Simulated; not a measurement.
Species: Np3+. Configuration: [Rn] 5f3.5 7s0.5 (fractional occupations, a model configuration). Method: Dirac Kohn-Sham, PBE, spin-unpolarised, spherical densities, finite nucleus; open shells fill j = l - 1/2 first; Fermi nuclear charge, rms radius 5.7436 fm; computed with a radial shooting solver on a logarithmic mesh with Libxc functionals.

Spin-orbit splittings of the eigenvalues, e(l+1/2) - e(l-1/2), with zeta = 2 splitting/(2l+1) and mean radii in bohr:

shell,occ.,splitting (eV),zeta (eV),<r> j=l-1/2,<r> j=l+1/2
2p,6,4039,2692,0.04494,0.05531
3p,6,933.1,622.1,0.1359,0.1546
3d,10,188.3,75.30,0.1332,0.1387
4p,6,244.6,163.1,0.3126,0.3493
4d,10,44.86,17.94,0.3456,0.3566
4f,14,11.80,3.372,0.3448,0.3502
5p,6,58.67,39.11,0.6789,0.7578
5d,10,8.751,3.501,0.8456,0.8733
5f,3.5,1.040,0.2972,1.308,1.338
6p,6,10.14,6.761,1.579,1.790
6d,0,0.9241,0.3697,2.414,2.498
7p,0,1.892,1.261,3.667,4.036

The calculation behind this took 0.28 s (wall time) on one thread of Arm Neoverse N1. The host was shared with other jobs.
